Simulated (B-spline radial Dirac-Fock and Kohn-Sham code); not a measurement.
## X-ray scattering factor of Sm⁺

System: Sm⁺, [Xe] 4f4 5d2 6s1 (not the ground configuration).

Level of theory: Dirac-Fock densities; a radial atomic solver. f₀ is the Fourier transform of the spherical electron density, S the Waller-Hartree incoherent function, and s = sin θ/λ. The electron scattering factor follows from the Mott-Bethe formula f_e = 0.023934 Å⁻¹·(Z − f₀)/s².

```csv
s (Å⁻¹),f₀,S,f_e (Å)
0,61.000,0.000,–
0.05,59.879,1.378,20.308
0.06,59.421,1.877,17.143
0.07,58.906,2.404,15.113
0.08,58.342,2.946,13.681
0.1,57.101,4.036,11.724
0.12,55.763,5.114,10.367
0.15,53.668,6.702,8.863
0.18,51.551,8.260,7.719
0.21,49.462,9.773,6.805
0.25,46.773,11.705,5.831
0.31,43.037,14.436,4.723
0.37,39.720,16.959,3.895
0.44,36.362,19.562,3.169
0.53,32.688,22.367,2.498
0.64,28.887,25.257,1.935
0.77,25.135,28.306,1.488
0.93,21.524,31.713,1.120
1.12,18.506,35.301,0.830
1.35,16.056,38.902,0.603
1.63,13.788,42.206,0.434
1.96,11.369,45.054,0.315
2.36,8.836,47.682,0.228
```

f₀ starts at the number of electrons, 61, and has fallen to half at s ≈ 0.59 Å⁻¹. The sum of ⟨r²⟩ over the electrons is 64.25 bohr². For an ion f_e diverges as s goes to zero, because of the net charge.

Values without a named source are computed, but for edge energies of neutral atoms, which are taken from tables.
